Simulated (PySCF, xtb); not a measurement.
C5H12Si, SMILES C[C@H]1CC[Si@@H]1C.

Harmonic wavenumbers (cm⁻¹) from GFN2-xTB (xtb 6.7.1) at its own minimum, in rising order: 72, 110, 132, 162, 220, 264, 379, 473, 558, 627, 643, 703, 717, 803, 820, 842, 880, 928, 994, 1015, 1031, 1132, 1146, 1175, 1216, 1234, 1275, 1317, 1368, 1413, 1475, 1482, 1487, 1498, 1508, 1512, 2202, 2938, 2978, 2996, 3000, 3003, 3017, 3021, 3028, 3044, 3050, 3051.

Task: What does PBE-D3(BJ)/def2-SVP run with PySCF give at its own minimum? (The exact figures need the calculation; the answer reports its results.)

Result: 110, 140, 146, 180, 225, 263, 365, 430, 568, 583, 651, 666, 717, 748, 791, 843, 861, 873, 934, 946, 954, 1043, 1097, 1116, 1159, 1197, 1211, 1226, 1289, 1344, 1371, 1380, 1381, 1412, 1416, 1422, 2125, 2949, 2953, 2955, 2972, 2994, 3008, 3027, 3047, 3070, 3072, 3076. Paired by order, the mean absolute difference is 44 cm⁻¹ and the zero-point energies are 97.1 and 94.8 kcal/mol.
